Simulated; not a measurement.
Reaction (ligand exchange at the Al–C bond): `F[SiH2][CH2][AlH2]` + HCl → `[AlH2][Cl]` + `C[SiH2]F`

Isolated molecules relaxed with PBE0-D4/def2-TZVP; ΔE leaves out vibrations. CCSD(T)/CBS is the MP2 limit (def2-TZVPP, def2-QZVPP) plus CCSD(T) − MP2 in def2-TZVPP, frozen cores. This one scheme is used for every species. Functionals use def2-TZVPP. Each species was taken in one conformer, which may not be the lowest.

```json
{"level": "PBE", "ΔE (kcal/mol)": "-36.3"}
{"level": "BHLYP", "ΔE (kcal/mol)": "-39.9"}
{"level": "CCSD(T)/def2-SVP", "ΔE (kcal/mol)": "-38.1"}
{"level": "MP2/CBS(def2)", "ΔE (kcal/mol)": "-37.8"}
```

(1) What does CCSD(T)/CBS give? (Estimate.)

Largest T1 diagnostic among the species: 0.011.

## Answers

(1) The calculation gave: -37.1 kcal/mol. The listed levels differ from it by 0.8, -2.8, -1.0, -0.7 kcal/mol.

Leaving LDA and LC-ωPBE aside and taking each functional with its dispersion term where it has one, the values, not all of them listed here, spread over 3.3 kcal/mol, from BHLYP-D4 to revPBE-D4. LDA lies +1.6 kcal/mol from PBE without D4. From BLYP to BHLYP (50 % exact exchange), in def2-TZVPP and without D4, ΔE moves by −1.6 kcal/mol. The D4 term adds +1.1 kcal/mol with B3LYP and +0.7 kcal/mol with PBE0; it sums over pairs of atoms, weighted by their polarisabilities, and B3LYP, whose exchange is more repulsive, gets the larger term.

B3LYP here is the variant with VWN-RPA as its local correlation; programs differ in this.

CCSD(T)/CBS has its own doubt, a few kJ/mol and more with outer-core shells, so smaller differences from it don't rank the levels.

Wall times of runs on species here (2 to 10 atoms): CCSD(T)/def2-SVP single point (4 runs), 0.1 to 3.6 s each; PBE0-D4/def2-TZVPP single point (4 runs), 0.2 to 4.3 s each; CCSD(T)/def2-QZVPP single point (2 runs), 0.95 to 4.3 s each; PBE0-D4/def2-TZVP vibrational analysis (4 runs), 1.5 s to 2.9 min each. They ran on 2 to 4 threads of AMD EPYC 7R13 or Arm Neoverse V1 (where recorded). Some hosts were shared with other jobs. The program was a development build.
